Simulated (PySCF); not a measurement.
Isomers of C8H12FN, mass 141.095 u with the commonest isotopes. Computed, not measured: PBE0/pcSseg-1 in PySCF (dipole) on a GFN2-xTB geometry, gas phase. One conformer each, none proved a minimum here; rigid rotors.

Question: Order these by rotational constant B, largest first.
A. `[CH2:1]=[CH:2][C@H:3]1[C:4]([F:5])=[C:6]([CH3:7])[CH2:8][N:9]1[CH3:10]` with C1–C2–C3–C4 116°, C2–C3–C4–F5 -53°, C4–C6–C8–N9 -11°, C6–C8–N9–C10 148°, C2–C3–N9–C8 -137°
B. `[CH3:1][CH2:2][C@@H:3]1[CH2:4][C@H:5]([C:6]#[N:7])[CH2:8][C@@H:9]1[F:10]` with C1–C2–C3–C4 -69°, C2–C3–C4–C5 -165°, C3–C4–C5–C6 158°, C4–C5–C8–C9 -18°, C5–C8–C9–F10 111°
C. `[CH3:1][CH:2]([CH3:3])[C@@H:4]1[CH2:5][C@H:6]([C:7]#[N:8])[C@H:9]1[F:10]` with C1–C2–C4–C5 -66°, C2–C4–C5–C6 -133°, C4–C5–C6–C7 131°, C5–C6–C9–F10 -131°, C2–C4–C9–C6 134°
D. `[H]/[N:2]=[CH:3]\[C@@:4]12[CH2:5][CH2:6][C@@H:7]([CH2:8][C@H:9]1[F:10])[CH2:11]2` with N2–C3–C4–C5 -97°
E. `[CH2:1]=[CH:2][C@H:3]([CH3:4])[CH2:5]/[CH:6]=[C:7](\[F:8])[N:9]=[CH2:10]` with C1–C2–C3–C4 -121°, C2–C3–C5–C6 -64°, C3–C5–C6–C7 -121°, C6–C7–N9–C10 -179°

Answer: D (1307 MHz), A (1188 MHz), B (858.1 MHz), C (828.8 MHz), E (629.1 MHz).

Question: Order these by radius of gyration √(Σ m r²/M), smallest first.
A. `[CH2:1]=[CH:2][C@H:3]1[C:4]([F:5])=[C:6]([CH3:7])[CH2:8][N:9]1[CH3:10]` with C1–C2–C3–C4 116°, C2–C3–C4–F5 -53°, C4–C6–C8–N9 -11°, C6–C8–N9–C10 148°, C2–C3–N9–C8 -137°
B. `[CH3:1][CH2:2][C@@H:3]1[CH2:4][C@H:5]([C:6]#[N:7])[CH2:8][C@@H:9]1[F:10]` with C1–C2–C3–C4 -69°, C2–C3–C4–C5 -165°, C3–C4–C5–C6 158°, C4–C5–C8–C9 -18°, C5–C8–C9–F10 111°
C. `[H]/[N:2]=[CH:3]\[C@@:4]12[CH2:5][CH2:6][C@@H:7]([CH2:8][C@H:9]1[F:10])[CH2:11]2` with N2–C3–C4–C5 -97°
D. `[CH2:1]=[CH:2][C@H:3]([CH3:4])[CH2:5]/[CH:6]=[C:7](\[F:8])[N:9]=[CH2:10]` with C1–C2–C3–C4 -121°, C2–C3–C5–C6 -64°, C3–C5–C6–C7 -121°, C6–C7–N9–C10 -179°

Answer: C (1.966 Å), A (2.215 Å), B (2.352 Å), D (2.637 Å).

Question: Order these by dipole moment, smallest first.
A. `[CH2:1]=[CH:2][C@H:3]1[C:4]([F:5])=[C:6]([CH3:7])[CH2:8][N:9]1[CH3:10]` with C1–C2–C3–C4 116°, C2–C3–C4–F5 -53°, C4–C6–C8–N9 -11°, C6–C8–N9–C10 148°, C2–C3–N9–C8 -137°
B. `[CH3:1][CH2:2][C@@H:3]1[CH2:4][C@H:5]([C:6]#[N:7])[CH2:8][C@@H:9]1[F:10]` with C1–C2–C3–C4 -69°, C2–C3–C4–C5 -165°, C3–C4–C5–C6 158°, C4–C5–C8–C9 -18°, C5–C8–C9–F10 111°
C. `[CH2:1]=[CH:2][C@H:3]([CH3:4])[CH2:5]/[CH:6]=[C:7](\[F:8])[N:9]=[CH2:10]` with C1–C2–C3–C4 -121°, C2–C3–C5–C6 -64°, C3–C5–C6–C7 -121°, C6–C7–N9–C10 -179°
D. `[CH3:1][CH:2]([CH3:3])[C@@H:4]1[CH2:5][C@H:6]([C:7]#[N:8])[C@H:9]1[F:10]` with C1–C2–C4–C5 -66°, C2–C4–C5–C6 -133°, C4–C5–C6–C7 131°, C5–C6–C9–F10 -131°, C2–C4–C9–C6 134°
E. `[H]/[N:2]=[CH:3]\[C@@:4]12[CH2:5][CH2:6][C@@H:7]([CH2:8][C@H:9]1[F:10])[CH2:11]2` with N2–C3–C4–C5 -97°

Answer: C (0.32 D), A (1.66 D), E (3.46 D), D (4.15 D), B (4.73 D).

```csv
SMILES,point group,Ia (u·Å²),Ib (u·Å²),Ic (u·Å²),κ,μa (D),μb (D),μc (D)
CC[C@@H]1C[C@H](C#N)C[C@@H]1F,C1,239.99,588.98,732.31,-0.76,3.54,0.10,3.14
CC(C)[C@@H]1C[C@H](C#N)[C@H]1F,C1,242.64,609.81,732.13,-0.80,3.74,0.55,1.70
C=C[C@H](C)C/C=C(\F)N=C,C1,204.33,803.28,954.51,-0.90,0.16,0.21,0.18
C=C[C@H]1C(F)=C(C)CN1C,C1,290.35,425.57,668.49,-0.12,0.54,1.51,0.40
[H]/N=C\[C@@]12CC[C@@H](C[C@H]1F)C2,C1,243.31,386.56,461.12,-0.57,3.30,0.60,0.87
```

Timing: 5 timed runs behind this (PBE0/pcSseg-1 NMR shielding; inputs of 22 atoms) took 43 s to 3 min of wall time each (median 51 s), on one thread of various AMD EPYC and Arm Neoverse processors (where recorded). Some hosts were shared with other jobs.
